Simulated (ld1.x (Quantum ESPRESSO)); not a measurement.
# Pseudopotential generation for Ru (Z = 44): PAW, LDA (PZ), scalar-relativistic.

The input file (ld1.x (Quantum ESPRESSO) 7.5):

```
&input
   title='Ru', zed=44., rel=1, dft='PZ', iswitch=3,
   config='[Kr] 4d7 4f-2 5s1 5p0',
   nld=4, rlderiv=2.60, eminld=-5.0, emaxld=5.0, deld=0.02
 /
 &inputp
   pseudotype=3, lpaw=.true., tm=.true., lloc=-1, rcloc=2.05,
   nlcc=.true., new_core_ps=.true., rcore=0.90,
   which_augfun='PSQ', rmatch_augfun=0.80,
   file_pseudopw='Ru.UPF', file_wfcaegen='ae.wfc', file_wfcncgen='nc.wfc', file_beta='beta', file_chi='chi', file_wfcusgen='us.wfc'
 /
8
5S  1  0   1.00   0.00  2.20  2.40  0.0
5S  1  0   0.00   0.60  2.20  2.40  0.0
4P  2  1   6.00   0.00  1.50  1.80  0.0
5P  3  1   0.00   0.00  1.50  1.80  0.0
4D  3  2   7.00   0.00  0.95  1.25  0.0
4D  3  2   0.00   3.00  0.95  1.25  0.0
4F  4  3  -2.00   0.15  1.75  2.25  0.0
4F  4  3  -2.00   2.00  1.75  2.25  0.0
 &test
   configts(1)='4p6 4d7 5s1 5p0'
 /
```

Command:

```bash
ld1.x < Ru.in > Ru.out
```

The program printed (shortened: banner, matrices, multipoles, cross overlaps and the repeated all-electron block are left out):

```
[... start of the log left out ...]
     s(5P/5P) =  1.000000  <r> =   5.0236  <r2> =   30.1497  r(max) =   3.8221

     ------------------------ End of All-electron run ------------------------

     --------------------- Generating PAW atomic setup --------------------

      Generating local potential from pseudized AE potential:
      Matching radius rcloc =   2.0500

      Local pseudo, rcloc= 2.046 Estimated cut-off energy=     6.00 Ry

      Computing core charge for nlcc:

       r > 0.91 : true rho core
      Core charge pseudized with two Bessel functions
      Integrated core pseudo-charge :   6.46
      Wfc-us  5S rcutus= 2.377  Estimated cut-off energy=    21.46 Ry
      Wfc-us  5S rcutus= 2.377  Estimated cut-off energy=     8.71 Ry
      Wfc-us  4P rcutus= 1.805  Estimated cut-off energy=    26.16 Ry
      Wfc-us  5P rcutus= 1.805  Estimated cut-off energy=    48.34 Ry
      Wfc-us  4D rcutus= 1.241  Estimated cut-off energy=    72.13 Ry
      Wfc-us  4D rcutus= 1.241  Estimated cut-off energy=    80.69 Ry
      Wfc-us  4F rcutus= 2.261  Estimated cut-off energy=    27.46 Ry
      Wfc-us  4F rcutus= 2.261  Estimated cut-off energy=    29.71 Ry

     Required augmentation: PSQ   radius:    0.800000

     Q pseudized with Bessel functions
     Expected ecutrho=     783.7747 due to l1=  3   l2=  3

 %%%%%%%%%%%%%%%%%%%%%%%%%%%%%%%%%%%%%%%%%%%%%%%%%%%%%%%%%%%%%%%%%%%%%%%%%%%%%%
     Error in routine new_paw_hamiltonian (1):
     negative rho
 %%%%%%%%%%%%%%%%%%%%%%%%%%%%%%%%%%%%%%%%%%%%%%%%%%%%%%%%%%%%%%%%%%%%%%%%%%%%%%

     stopping ...
```

The run stopped because the spherical valence density built from the smooth waves and the augmentation charge turned negative at some radius.

The run took about 0.21 s on one core of a shared server CPU.
